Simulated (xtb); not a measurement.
Relaxation of silanone (intended: SMILES O=[SiH2]; all coordinates scaled by 0.88). Method: GFN2-xTB in xtb.

```bash
xtb start.xyz --gfn 2 --chrg 0 --uhf 0 --ohess vtight --cycles 600 --iterations 500
```

```xyz
4

Si    -0.031996    -0.000356     0.013663
O     -1.256508     0.064843     0.513004
H      0.868437    -0.838325     0.376041
H      0.420061     0.773911    -0.902776
```

Output:

```
   -------------------------------------------------
          |                Calculation Setup                |
           -------------------------------------------------

          program call               : xtb start.xyz --gfn 2 --chrg 0 --uhf 0 --ohess vtight --cycles 600 --iterations 500
          coordinate file            : start.xyz


           -------------------------------------------------
          |                 G F N 2 - x T B                 |
           -------------------------------------------------

        Reference                      10.1021/acs.jctc.8b01176
      * Hamiltonian:
        H0-scaling (s, p, d)           1.850000    2.230000    2.230000
        zeta-weighting                 0.500000
      * Dispersion:
        s8                             2.700000
        a1                             0.520000
        a2                             5.000000
        s9                             5.000000
      * Repulsion:
        kExp                           1.500000    1.000000
        rExp                           1.000000
      * Coulomb:
        alpha                          2.000000
        third order                    shell-resolved
        anisotropic                    true
        a3                             3.000000
        a5                             4.000000
        cn-shift                       1.200000
        cn-exp                         4.000000
        max-rad                        5.000000


          ...................................................
          :                      SETUP                      :
          :.................................................:
          :  # basis functions                  16          :
          :  # atomic orbitals                  15          :
          :  # shells                            7          :
          :  # electrons                        12          :
          :  max. iterations                   500          :
          :  Hamiltonian                  GFN2-xTB          :
          :  restarted?                      false          :
          :  GBSA solvation                  false          :
          :  PC potential                    false          :
          :  electronic temp.          300.0000000     K    :
          :  accuracy                    1.0000000          :
          :  -> integral cutoff          0.2500000E+02      :
          :  -> integral neglect         0.1000000E-07      :
          :  -> SCF convergence          0.1000000E-05 Eh   :
          :  -> wf. convergence          0.1000000E-03 e    :
          :  Broyden damping             0.4000000          :
          :  net charge                          0          :
          :  unpaired electrons                  0          :
          ...................................................

 iter      E             dE          RMSdq      gap      omega  full diag
   1     -6.9763169 -0.697632E+01  0.152E+01    5.61       0.0  T
   2     -6.9990349 -0.227180E-01  0.109E+01    5.13       1.0  T
   3     -7.0003926 -0.135773E-02  0.113E+00    5.10       1.0  T
   4     -7.0012194 -0.826741E-03  0.647E-01    5.11       1.0  T
   5     -7.0012987 -0.793829E-04  0.152E-01    5.27       1.0  T
   6     -7.0013272 -0.284998E-04  0.198E-01    5.20       1.0  T
   7     -7.0013637 -0.364487E-04  0.640E-02    5.24       1.0  T
   8     -7.0013706 -0.687243E-05  0.847E-03    5.23       5.9  T
   9     -7.0013705  0.106909E-06  0.106E-02    5.23       4.7  T
  10     -7.0013707 -0.199801E-06  0.133E-04    5.23     375.9  T
  11     -7.0013707 -0.116662E-10  0.261E-05    5.23    1913.2  T

   *** convergence criteria satisfied after 11 iterations ***

         #    Occupation            Energy/Eh            Energy/eV
      -------------------------------------------------------------
         1        2.0000           -0.7700649             -20.9545
         2        2.0000           -0.6008617             -16.3503
         3        2.0000           -0.4982607             -13.5584
         4        2.0000           -0.4855850             -13.2134
         5        2.0000           -0.4713045             -12.8248
         6        2.0000           -0.4219070             -11.4807 (HOMO)
         7                         -0.2297704              -6.2524 (LUMO)
         8                         -0.1280095              -3.4833
         9                         -0.0843337              -2.2948
        10                         -0.0823648              -2.2413
        11                          0.0498654               1.3569
       ...                                ...                  ...
        15                          1.6630552              45.2540
      -------------------------------------------------------------
                  HL-Gap            0.1921366 Eh            5.2283 eV
             Fermi-level           -0.3258387 Eh           -8.8665 eV


[...]
         4        2.0000           -0.4657302             -12.6732
         5        2.0000           -0.4558429             -12.4041
         6        2.0000           -0.4239508             -11.5363 (HOMO)
         7                         -0.2489378              -6.7739 (LUMO)
         8                         -0.1459336              -3.9711
         9                         -0.1191476              -3.2422
        10                         -0.0809821              -2.2036
        11                         -0.0636179              -1.7311
        12                          0.0510194               1.3883
        13                          0.5703487              15.5200
        14                          0.7923913              21.5621
        15                          0.9210549              25.0632
      -------------------------------------------------------------
                  HL-Gap            0.1750130 Eh            4.7623 eV
             Fermi-level           -0.3364443 Eh           -9.1551 eV

     #   Z          covCN         q      C6AA      α(0)
     1  14 Si       2.611     0.469   176.578    29.172
     2   8 O        0.771    -0.356    20.866     6.122
     3   1 H        0.920    -0.056     4.251     3.224
     4   1 H        0.920    -0.056     4.254     3.226

 Mol. C6AA /au·bohr⁶  :        465.642693
 Mol. C8AA /au·bohr⁸  :      21071.135152
 Mol. α(0) /au        :         41.744722


Wiberg/Mayer (AO) data.
largest (>0.10) Wiberg bond orders for each atom

 ---------------------------------------------------------------------------
     #   Z sym  total        # sym  WBO       # sym  WBO       # sym  WBO
 ---------------------------------------------------------------------------
     1  14 Si   4.069 --     2 O    2.263     3 H    0.903     4 H    0.903
     2   8 O    2.351 --     1 Si   2.263
Molecule has the following symmetry elements: (C2) 2*(sigma)
It seems to be the C2v point group
     3   1 H    0.997 --     1 Si   0.903
     4   1 H    0.997 --     1 Si   0.903
 ---------------------------------------------------------------------------

Topologies differ in total number of bonds
Writing topology from bond orders to xtbtopo.mol

molecular dipole:
                 x           y           z       tot (Debye)
 q only:        0.772      -0.040      -0.317
   full:        1.371      -0.072      -0.563       3.772
molecular quadrupole (traceless):
                xx          xy          yy          xz          yz          zz
 q only:       -2.319       0.350       1.415       1.615       0.315       0.905
  q+dip:       -2.613       0.034       1.729       1.694      -0.532       0.884
   full:       -4.839       0.927       2.879       3.440       1.138       1.960

           -------------------------------------------------
          |                Geometry Summary                 |
           -------------------------------------------------

      molecular mass/u    :       46.1007851
   center of mass at/Å    :       -0.4862635       0.0237458       0.1987015
  moments of inertia/u·Å² :        0.2877173E+01   0.2671768E+02   0.2959483E+02
rotational constants/cm⁻¹ :        0.5859096E+01   0.6309542E+00   0.5696142E+00

 * 3 selected distances

     #   Z          #   Z                                           value/Å
     1  14 Si       2   8 O                                       1.5039586 (max)
     1  14 Si       3   1 H                                       1.4561330 (min)
     1  14 Si       4   1 H                                       1.4561843

 * 2 distinct bonds (by element types)

   Z      Z             #   av. dist./Å        max./Å        min./Å
   1 H   14 Si          2     1.4561586     1.4561843     1.4561330
   8 O   14 Si          1     1.5039586     1.5039586     1.5039586

           -------------------------------------------------
          |               Frequency Printout                |
           -------------------------------------------------
 projected vibrational frequencies (cm⁻¹)
eigval :       -0.00    -0.00    -0.00     0.00     0.00     0.00
eigval :      582.24   673.10   873.94  1399.90  2278.67  2356.52
 reduced masses (amu)
   1: 17.36   2: 18.88   3: 18.74   4: 19.68   5: 20.91   6:  6.05   7:  5.71   8:  5.36
   9:  1.68  10: 20.04  11:  2.22  12:  1.68
 IR intensities (km·mol⁻¹)
   1: 13.30   2: 14.51   3:  2.81   4:  4.62   5:  4.79   6:  2.72   7:158.76   8:120.30
   9:111.03  10:196.89  11:438.65  12:106.85
 Raman intensities (Ä⁴*amu⁻¹)
   1:  0.00   2:  0.00   3:  0.00   4:  0.00   5:  0.00   6:  0.00   7:  0.00   8:  0.00
   9:  0.00  10:  0.00  11:  0.00  12:  0.00
 output can be read by thermo (or use thermo option).
 writing <g98.out> molden fake output.
 recommended (thermochemical) frequency scaling factor: 1.0
           -------------------------------------------------
          |             Thermodynamic Functions             |
           -------------------------------------------------

c2v symmetry found (for desy threshold:  0.10E+00) used in thermo

          ...................................................
          :                      SETUP                      :
          :.................................................:
          :  # frequencies                           6      :
          :  # imaginary freq.                       0      :
          :  linear?                             false      :
          :  only rotor calc.                    false      :
          :  symmetry                              c2v      :
          :  rotational number                       2      :
          :  scaling factor                  1.0000000      :
          :  rotor cutoff                   50.0000000 cm⁻¹ :
          :  imag. cutoff                  -20.0000000 cm⁻¹ :
          :.................................................:

    mode    ω/cm⁻¹     T·S(HO)/kcal·mol⁻¹    T·S(FR)/kcal·mol⁻¹   T·S(vib)
   ------------------------------------------------------------------------
   ------------------------------------------------------------------------

   temp. (K)  partition function   enthalpy   heat capacity  entropy
                                   cal/mol     cal/K/mol   cal/K/mol   J/K/mol
 298.15  VIB   1.12                  226.693      2.601      0.994
         ROT  0.182E+04              888.752      2.981     17.900
         INT  0.205E+04             1115.445      5.582     18.895
         TR   0.303E+27             1481.254      4.968     37.393
         TOT                        2596.6991    10.5499    56.2877   235.5079

       T/K    H(0)-H(T)+PV         H(T)/Eh          T*S/Eh         G(T)/Eh
   ------------------------------------------------------------------------
    298.15    0.413810E-02    0.227379E-01    0.267441E-01   -0.400623E-02
   ------------------------------------------------------------------------

         :::::::::::::::::::::::::::::::::::::::::::::::::::::
         ::                  THERMODYNAMIC                  ::
         :::::::::::::::::::::::::::::::::::::::::::::::::::::
         :: total free energy          -6.873674788918 Eh   ::
         ::.................................................::
         :: total energy               -6.869668560492 Eh   ::
         :: zero point energy           0.018599787212 Eh   ::
         :: G(RRHO) w/o ZPVE           -0.022606015638 Eh   ::
         :: G(RRHO) contrib.           -0.004006228426 Eh   ::
         :::::::::::::::::::::::::::::::::::::::::::::::::::::

optimized geometry written to: xtbopt.xyz


           -------------------------------------------------
          | TOTAL ENERGY               -6.869668560492 Eh   |
          | TOTAL ENTHALPY             -6.846930669919 Eh   |
          | TOTAL FREE ENERGY          -6.873674788918 Eh   |
          | GRADIENT NORM               0.000305236057 Eh/α |
          | HOMO-LUMO GAP               4.762345311076 eV   |
           -------------------------------------------------
```

xtb reports convergence, with a small residual gradient norm of 0.00031 Eh/bohr. All six frequencies are real, so the relaxed C2v structure is a minimum.
